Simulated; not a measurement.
Two isomers of C2H7FSi2: A = `F[SiH2]/C=C/[SiH3]`, B = `F[Si]1([SiH3])CC1`.

Program: an electronic-structure code. Geometries: PBE0-D4/def2-TZVP. ΔE: electronic, gas phase. CBS: MP2 limit from def2 TZ/QZ plus the TZ coupled-cluster correction, frozen cores. Functionals use def2-TZVPP. B3LYP here is the variant with VWN-RPA as its local correlation; programs differ in this. One conformer a species, not always the lowest.

(1) Which isomer does CCSD(T)/CBS put lower? Give the gap. (Best estimate.)

(2) Give E(B) − E(A) in kJ/mol with LDA (SPW92), CCSD(T)/def2-SVP, ωB97M-V, HF/def2-TZVPP, BLYP-D4, B3LYP, PBE0-D4. (Estimate.)

(3) Does the order hold for the free energy at 298.15 K (harmonic terms from PBE0-D4)? (Estimate.)

Largest T1 diagnostic: 0.012.

Answers

(1) Computed: A, by 40.1 kJ/mol.

(2) The program gave: LDA (SPW92) -7.0, CCSD(T)/def2-SVP 53.0, ωB97M-V 33.5, HF/def2-TZVPP 76.8, BLYP-D4 44.4, B3LYP 42.6, PBE0-D4 11.0. The order is the other way round with LDA (SPW92).

(3) Computed: Yes: G(B) − G(A) = +52.2 kJ/mol, for one conformer each.

From BLYP to BHLYP (50 % exact exchange), in def2-TZVPP and without D4, E(B) − E(A) moves by +5.1 kJ/mol. Leaving LDA and LC-ωPBE aside and taking each functional with its dispersion term where it has one, the values, not all of them listed here, spread over 39.1 kJ/mol, from PBE-D4 to BHLYP-D4. LDA lies −15.9 kJ/mol from PBE without D4.

Wall-clock times of runs on species here (12 atoms): BLYP-D4/def2-TZVPP single point (2 runs), 0.95 to 3.1 s each; PBE0-D4/def2-TZVPP single point (2 runs), 1.4 to 4.1 s each; wB97M-V/def2-TZVPP single point (2 runs), 4.6 to 16 s each; CCSD(T)/def2-TZVPP single point (2 runs), 59 s to 4 min each. They ran on 4 threads of AMD EPYC 9R45 or Arm Neoverse V1. The hosts were shared, and the program was a development build.
